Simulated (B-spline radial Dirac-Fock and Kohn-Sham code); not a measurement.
**Ac⁵⁺: non-radiative channels of the N6 vacancy**

System: the Ac⁵⁺ ion, configuration [Xe] 4f14 5d10 6s2 6p4.

Method: one-electron (LDA, Dirac) transition rates at Dirac-Fock energies. Computed with a radial B-spline solver. Kinetic energies are configuration averages from the vacuum level; the two-hole energies are estimated from single-hole states.

```tsv
transition	kinetic energy (eV)	width (meV)	share (%)
N6-O2P2	9.12	2.21	3.3
N6-O2P3	17.88	4.51	6.7
N6-O3P1	–	3.13	4.7
N6-O3P2	–	1.76	2.6
N6-O3P3	–	1.26	1.9
N6-O4O4	71.18	14.6	21.8
N6-O4O5	77.35	21.9	32.6
N6-O5O5	83.97	3.10	4.6
N6-O4P1	124.2	1.58	2.4
N6-O5P1	130.5	0.715	1.1
N6-O4P2	143.8	4.04	6.0
N6-O5P2	149.9	3.12	4.6
N6-O4P3	152.5	3.09	4.6
N6-O5P3	158.8	1.54	2.3
N6-P1P2	194.9	0.215	0.3
```

A dash stands for an energy that rests on an unreliable hole state.

The listed channels hold 99 % of the non-radiative rate. Summed by principal shells, of 0.0672 eV in all: NOO 59.0 %, NOP 40.1 %, NPP 0.9 %.
